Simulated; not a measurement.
Task: A nucleus of charge 91.25 with 91 electrons, 91 electrons, occupied as [Rn] 5f2 6d1 7s2. Method: Dirac Kohn-Sham, BLYP, spin-unpolarised, spherical densities, finite nucleus; open shells fill j = l - 1/2 first; Fermi nuclear charge, rms radius 5.6995 fm; computed with a radial shooting solver on a logarithmic mesh with Libxc functionals. Some entries of the table are withheld. Estimate them.

| orbital | occ. | eigenvalue (hartree) | <1/r> (bohr^-1) | <r^2> (bohr^2) |
|---|---|---|---|---|
| 1s1/2 | 2 | -4167.028 | 120.7 | 0.0002682 |
| 2s1/2 | 2 | -775.9469 | 30.47 | 0.003956 |
| 2p1/2 | 2 | -748.7919 | 30.45 | 0.002727 |
| 2p3/2 | 4 | -613.7231 | 22.57 | 0.003893 |
| 3s1/2 | 2 | -195.3533 | 11.10 | 0.02558 |
| 3p1/2 | 2 | -182.8388 | 11.01 | 0.02298 |
| 3p3/2 | 4 | -151.7898 | 8.935 | 0.02911 |
| 3d3/2 | 4 | (1) | (2) | 0.02187 |
| 3d5/2 | 6 | (3) | (4) | 0.02351 |
| 4s1/2 | 2 | -49.52977 | 4.756 | 0.1189 |
| 4p1/2 | 2 | -43.87403 | (5) | 0.1187 |
| 4p3/2 | 4 | -35.81347 | (6) | 0.1465 |
| 4d3/2 | 4 | -26.70990 | 3.752 | 0.1464 |
| 4d5/2 | 6 | -25.22372 | 3.603 | 0.1553 |
| 4f5/2 | 6 | -13.26789 | 3.332 | 0.1502 |
| 4f7/2 | 8 | -12.88380 | 3.276 | 0.1546 |
| 5s1/2 | 2 | -10.98077 | 2.102 | 0.5156 |
| 5p1/2 | 2 | -8.79579 | 1.991 | 0.5618 |
| 5p3/2 | 4 | -6.90998 | 1.727 | 0.6943 |
| 5d3/2 | 4 | -3.69875 | 1.503 | 0.8902 |
| 5d5/2 | 6 | -3.42012 | 1.447 | 0.9482 |
| 6s1/2 | 2 | -1.75600 | 0.8872 | 2.513 |
| 6p1/2 | 2 | -1.12675 | 0.7842 | 3.171 |
| 6p3/2 | 4 | -0.81685 | 0.6735 | 4.140 |
| 7s1/2 | 2 | -0.19775 | 0.3142 | 18.07 |
| 5f5/2 | 2 | -0.17477 | 0.8877 | 2.957 |
| 6d3/2 | 1 | -0.14905 | 0.4211 | (7) |
| 5f7/2 | 0 | -0.14730 | 0.8610 | 3.205 |
| 6d5/2 | 0 | -0.13018 | 0.3967 | (8) |

Result: 
(1) 3d3/2 eigenvalue (hartree): -131.6217
(2) 3d3/2 <1/r> (bohr^-1): 8.838
(3) 3d5/2 eigenvalue (hartree): -125.2924
(4) 3d5/2 <1/r> (bohr^-1): 8.415
(5) 4p1/2 <1/r> (bohr^-1): 4.649
(6) 4p3/2 <1/r> (bohr^-1): 3.933
(7) 6d3/2 <r^2> (bohr^2): 11.16
(8) 6d5/2 <r^2> (bohr^2): 12.58

Run time: the run behind this took 0.27 s of wall time on one thread (processor not recorded).
